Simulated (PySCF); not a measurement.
An unknown gives this computed stick spectrum. Theory: TDDFT PBE0/def2-SVPD, vertical, gas phase, core orbitals frozen in the response (PySCF 2.14.0, density-fitted response routines). Geometries: GFN2-xTB, one conformer each.

```csv
state,λ (nm),f
S1,156.8,0.032
S2,153.6,0.0008
S3,146.3,0.0082
S4,143.7,0.0068
S5,142.9,0.0057
S6,139.9,0.080
```

Triplets computed (Tamm–Dancoff): 7.67, 7.93 eV.

Orbital energies (eV): HOMO-3 -10.18, HOMO-2 -9.38, HOMO-1 -8.72, HOMO -8.48, LUMO 0.59, LUMO+1 1.02, LUMO+2 1.28.

**Question.** Which candidate is it?
A. `COC(OC)OC(F)F`
B. `CPC1=CC=C(F)C=C1`
C. `CC[SiH2]C(=O)/C=C\F`
D. `CC(=O)CSC1=C(F)C1`
E. `FC(F)(F)Cc1ccc[nH]1`

**Answer.** A. Its S1, at 7.91 eV, is the highest among the candidates; the nearest of the others has S1 at 5.74 eV. S1 is HOMO→LUMO (94%). Löwdin shares by element: HOMO oxygen 58% or more, carbon 10% or more, hydrogen 8% or more (atoms not listed hold the other 23%); LUMO carbon 31% or more, hydrogen 18% or more (atoms not listed hold the other 51%). At the same level the other candidates give, for their lowest levels:
- `CPc1ccc(F)cc1`: 254 nm (f 0.008); 234 nm (f 0.197); 211 nm (f 0.004); 206 nm (f 0.017); 196 nm (f 0.007); T1 3.93 eV; HOMO -6.64, LUMO -0.71 eV
- `CC(=O)CSC1=C(F)C1`: 303 nm (f 0.002); 267 nm (f 0.000); 237 nm (f 0.003); 223 nm (f 0.002); 207 nm (f 0.180); T1 3.62 eV; HOMO -6.45, LUMO -1.04 eV
- `FC(F)(F)Cc1ccc[nH]1`: 216 nm (f 0.023); 197 nm (f 0.165); 188 nm (f 0.037); 188 nm (f 0.023); 182 nm (f 0.010); T1 4.29 eV; HOMO -6.35, LUMO 0.39 eV
- `CC[SiH2]C(=O)/C=C\F`: 413 nm (f 0.001); 232 nm (f 0.001); 212 nm (f 0.251); 200 nm (f 0.000); 192 nm (f 0.009); T1 2.40 eV; HOMO -6.99, LUMO -2.05 eV

The values belong to the conformer `[CH3:1][O:2][CH:3]([O:4][CH3:5])[O:6][CH:7]([F:8])[F:9]`: C1–O2–C3–O4 63°, O2–C3–O4–C5 -176°, O2–C3–O6–C7 51°, C3–O6–C7–F8 68°.

Without π bonds the low states may be Rydberg-like; a valence basis with one diffuse set may place them up to an eV too high.

Run times: 5 timed runs behind this (TDDFT PBE0/def2-SVPD; inputs of 16 to 17 atoms) took 60 s to 2 min of wall time each (median 71 s), on one thread of various Arm Neoverse and Intel Xeon processors. The hosts were shared with other jobs, which can slow a run.
